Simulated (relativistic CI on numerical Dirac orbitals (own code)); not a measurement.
# Energy levels of Ds85+

Method of calculation: Dirac-Coulomb-Breit CI, KLI orbitals optimised for each configuration, model QED (radiative potential, 1s self-energy scaled to tabulated hydrogen-like ionisation energies), unscaled Slater integrals (own radial code, finite nucleus).

CI space (outside the closed core [Ne]): 3s2 3p6 3d7, 3s2 3p5 3d8, 3s2 3p4 3d9, 3s 3p6 3d8, 3p6 3d9, 3s 3p5 3d9, 3s2 3p6 3d6 4s, 3s2 3p6 3d6 4p, 3s2 3p6 3d6 4d, 3s2 3p4 3d8 4s, 3s2 3p5 3d7 4s, 3s2 3p6 3d6 4f, 3s2 3p4 3d8 4p, 3s2 3p6 3d5 4s2, 3s2 3p5 3d7 4p, 3s2 3p4 3d8 4d, 3s2 3p6 3d5 4s 4p, 3s 3p5 3d8 4s, 3s2 3p5 3d7 4d, 3s2 3p6 3d5 4s 4d, 3s2 3p6 3d6 5s, 3s2 3p6 3d5 4p2, 3s2 3p5 3d6 4s2, 3s2 3p5 3d7 4f, 3s2 3p6 3d6 5p, 3s 3p6 3d7 4s, 3s2 3p6 3d6 5d, 3s 3p5 3d8 4d, 3s2 3p6 3d6 5f, 3s 3p6 3d7 4p, 3p6 3d8 4s, 3s2 3p5 3d7 5s, 3p6 3d8 4p, 3p6 3d7 4s2. Levels of other configurations are missing.

The lowest level is 3s2 3p6 3d7 4F_9/2, with 51 % of that term; Hund's rules for 3s2 3p6 3d7 give 4F with J = 9/2, in agreement.

```tsv
No.	Configuration	Term	J	E (eV)	%	Next component (%)	jj configuration (%)
1	3s2 3p6 3d7	4F	9/2	0.00	51	41 2G	3d5/2^3 (100)
2	3s2 3p6 3d7	2P	3/2	23.97	49	30 2D	3d5/2^3 (100)
3	3s2 3p6 3d7	2D	5/2	38.26	54	20 4P	3d5/2^3 (100)
4	3s2 3p6 3d7	4F	7/2	443.74	79	19 2G	3d3/2^3 3d5/2^4 (100)
5	3s2 3p6 3d7	4F	9/2	451.60	42	38 2H	3d3/2^3 3d5/2^4 (100)
6	3s2 3p6 3d7	4P	3/2	462.22	38	33 2D	3d3/2^3 3d5/2^4 (100)
7	3s2 3p6 3d7	2H	11/2	463.97	100		3d3/2^3 3d5/2^4 (100)
8	3s2 3p6 3d7	4P	5/2	466.15	51	28 2D	3d3/2^3 3d5/2^4 (100)
9	3s2 3p6 3d7	2P	1/2	466.86	52	48 4P	3d3/2^3 3d5/2^4 (100)
10	3s2 3p6 3d7	2F	7/2	480.38	65	32 2G	3d3/2^3 3d5/2^4 (100)
11	3s2 3p6 3d7	2F	5/2	486.53	56	31 2D	3d3/2^3 3d5/2^4 (100)
12	3s2 3p6 3d7	2D	3/2	520.52	89	8 2P	3d3/2^3 3d5/2^4 (100)
13	3s2 3p6 3d7	4F	5/2	898.02	72	25 2D	3d3/2^2 3d5/2^5 (100)
14	3s2 3p6 3d7	4P	3/2	906.71	37	36 4F	3d3/2^2 3d5/2^5 (100)
15	3s2 3p6 3d7	2H	9/2	909.43	54	38 2G	3d3/2^2 3d5/2^5 (100)
16	3s2 3p6 3d7	2G	7/2	913.99	49	34 2F	3d3/2^2 3d5/2^5 (100)
17	3s2 3p6 3d7	4P	1/2	915.44	52	48 2P	3d3/2^2 3d5/2^5 (100)
18	3s2 3p6 3d7	2D	5/2	959.62	62	24 2F	3d3/2^2 3d5/2^5 (100)
19	3p5 3d8(3F)	4G°	11/2	1033.07	84	16 2H°	3p3/2^3 3d5/2^4 (100)
20	3p5 3d8(1D)	2D°	5/2	1053.84	55	18 4P°	3p3/2^3 3d5/2^4 (100)
21	3p5 3d8(1D)	2F°	7/2	1056.21	52	40 4D°	3p3/2^3 3d5/2^4 (100)
22	3p5 3d8(3F)	4F°	9/2	1063.80	56	38 2G°	3p3/2^3 3d5/2^4 (100)
23	3p5 3d8(1D)	2P°	1/2	1086.67	57	27 2S°	3p3/2^3 3d5/2^4 (100)
24	3p5 3d8(3F)	2F°	7/2	1109.18	45	39 4D°	3p3/2^3 3d5/2^4 (100)
25	3p5 3d8(1S)	2P°	3/2	1113.03	61	13 4D°	3p3/2^3 3d5/2^4 (100)
26	3p5 3d8(3F)	2D°	5/2	1114.28	58	17 2F°	3p3/2^3 3d5/2^4 (100)
27	3p5 3d8(1S)	2P°	3/2	1130.70	46	28 2D°	3p3/2^3 3d5/2^4 (99)
28	3s2 3p6 3d7	2D	3/2	1363.86	48	31 4F	3d3/2 3d5/2^6 (100)
29	3p5 3d8(3F)	4G°	9/2	1488.25	63	22 2G°	3p3/2^3 3d3/2^3 3d5/2^5 (100)
30	3p5 3d8(3F)	4F°	7/2	1497.81	33	29 4D°	3p3/2^3 3d3/2^3 3d5/2^5 (100)
31	3p5 3d8(3P)	4P°	5/2	1518.12	39	26 2F°	3p3/2^3 3d3/2^3 3d5/2^5 (100)
32	3p5 3d8(1G)	2H°	11/2	1518.63	84	16 4G°	3p3/2^3 3d3/2^3 3d5/2^5 (100)
33	3p5 3d8(3F)	2D°	3/2	1519.01	43	41 4D°	3p3/2^3 3d3/2^3 3d5/2^5 (100)
34	3p5 3d8(3F)	4D°	5/2	1519.71	50	22 2F°	3p3/2^3 3d3/2^3 3d5/2^5 (100)
35	3p5 3d8(3P)	2S°	1/2	1520.61	37	23 4P°	3p3/2^3 3d3/2^3 3d5/2^5 (100)
36	3p5 3d8(1G)	2G°	7/2	1528.13	47	36 2F°	3p3/2^3 3d3/2^3 3d5/2^5 (100)
37	3p5 3d8(3P)	2D°	5/2	1545.36	37	33 4D°	3p3/2^3 3d3/2^3 3d5/2^5 (99)
38	3p5 3d8(1G)	2G°	7/2	1548.85	37	25 4F°	3p3/2^3 3d3/2^3 3d5/2^5 (99)
39	3p5 3d8(1G)	2G°	9/2	1553.99	66	19 2H°	3p3/2^3 3d3/2^3 3d5/2^5 (100)
40	3p5 3d8(3P)	4S°	3/2	1554.10	38	27 2P°	3p3/2^3 3d3/2^3 3d5/2^5 (100)
41	3p5 3d8(3P)	2D°	3/2	1570.79	55	17 4P°	3p3/2^3 3d3/2^3 3d5/2^5 (100)
42	3p5 3d8(1G)	2F°	5/2	1576.85	74	18 2D°	3p3/2^3 3d3/2^3 3d5/2^5 (100)
43	3p5 3d8(3P)	2P°	1/2	1581.06	68	24 4D°	3p3/2^3 3d3/2^3 3d5/2^5 (100)
44	3p5 3d8(3F)	4D°	3/2	1967.02	29	27 4F°	3p3/2^3 3d3/2^2 3d5/2^6 (100)
45	3p5 3d8(3F)	2G°	7/2	1978.89	37	29 2F°	3p3/2^3 3d3/2^2 3d5/2^6 (100)
46	3p5 3d8(1D)	2D°	5/2	1980.26	28	26 4F°	3p3/2^3 3d3/2^2 3d5/2^6 (100)
47	3p5 3d8(3F)	4D°	1/2	1980.33	65	32 2P°	3p3/2^3 3d3/2^2 3d5/2^6 (100)
48	3p5 3d8(1S)	2P°	3/2	2024.39	46	18 4D°	3p3/2^3 3d3/2^2 3d5/2^6 (100)
49	3p4(1D) 3d9	2F	7/2	2124.60	50	40 4D	3p3/2^2 3d5/2^5 (100)
50	3p4(3P) 3d9	4F	9/2	2126.96	67	33 2G	3p3/2^2 3d5/2^5 (100)
51	3p4(3P) 3d9	2P	1/2	2145.06	69	18 2S	3p3/2^2 3d5/2^5 (100)
52	3p4(1S) 3d9	2D	5/2	2176.54	71	21 4D	3p3/2^2 3d5/2^5 (100)
53	3p4(3P) 3d9	2P	3/2	2188.77	47	33 2D	3p3/2^2 3d5/2^5 (100)
54	3p4(1S) 3d9	2D	5/2	2195.41	51	27 4P	3p3/2^2 3d5/2^5 (99)
55	3p4(3P) 3d9	4P	3/2	2597.05	29	27 2D	3p3/2^2 3d3/2^3 3d5/2^6 (100)
56	3p4(3P) 3d9	2F	7/2	2608.29	38	31 2G	3p3/2^2 3d3/2^3 3d5/2^6 (100)
57	3p4(3P) 3d9	4P	1/2	2611.06	56	20 2P	3p3/2^2 3d3/2^3 3d5/2^6 (100)
58	3p4(1D) 3d9	2F	5/2	2611.23	33	27 4D	3p3/2^2 3d3/2^3 3d5/2^6 (99)
59	3p4(1S) 3d9	2D	3/2	2646.62	72	14 4D	3p3/2^2 3d3/2^3 3d5/2^6 (100)
60	3p5 3d8(3F)	4D°	7/2	3584.68	44	26 2F°	3p1/2 3p3/2^4 3d5/2^4 (100)
61	3p5 3d8(3F)	2G°	9/2	3598.39	44	24 4G°	3p1/2 3p3/2^4 3d5/2^4 (100)
62	3p5 3d8(1D)	2P°	3/2	3604.58	31	29 2D°	3p1/2 3p3/2^4 3d5/2^4 (100)
63	3p5 3d8(1D)	2F°	5/2	3612.11	39	32 2D°	3p1/2 3p3/2^4 3d5/2^4 (100)
64	3p5 3d8(1S)	2P°	1/2	3647.63	68	23 4D°	3p1/2 3p3/2^4 3d5/2^4 (100)
65	3p5 3d8(3F)	4G°	7/2	4001.43	48	23 2G°	3p1/2 3p3/2^4 3d3/2^3 3d5/2^5 (100)
66	3p5 3d8(3F)	4F°	5/2	4004.19	25	23 2D°	3p1/2 3p3/2^4 3d3/2^3 3d5/2^5 (100)
67	3s 3d8(3F)	4F	9/2	4013.24	83	17 2G	3s 3d5/2^4 (99)
68	3p5 3d8(3P)	4D°	3/2	4014.07	40	25 2D°	3p1/2 3p3/2^4 3d3/2^3 3d5/2^5 (100)
69	3p5 3d8(3P)	4P°	1/2	4019.96	50	28 4D°	3p1/2 3p3/2^4 3d3/2^3 3d5/2^5 (100)
70	3p5 3d8(1G)	2H°	9/2	4022.67	61	30 2G°	3p1/2 3p3/2^4 3d3/2^3 3d5/2^5 (100)
```

Energies count from the lowest computed level; ° marks odd parity. Percentages are summed over parent terms; the parents shown are those of the largest component, closed shells are left out there. Filled j subshells are mostly left out of the jj labels.

The mean weight of the leading LS term, summed over parents, in these 70 levels is 53 %, and that of the leading jj configuration (from the same eigenvectors) 100 %, so jj coupling describes them better and the LS labels are nominal.

At this charge energies of transitions that change n are usually good to better than 1 %, and those within a shell (Δn = 0) to a few per cent.

LS names give the leading component of a level, which can be under half, so a name can repeat, a term be missing and a line seem to break the LS rules.

Timing: the run behind this took 10 s of wall time on one thread (processor not recorded).
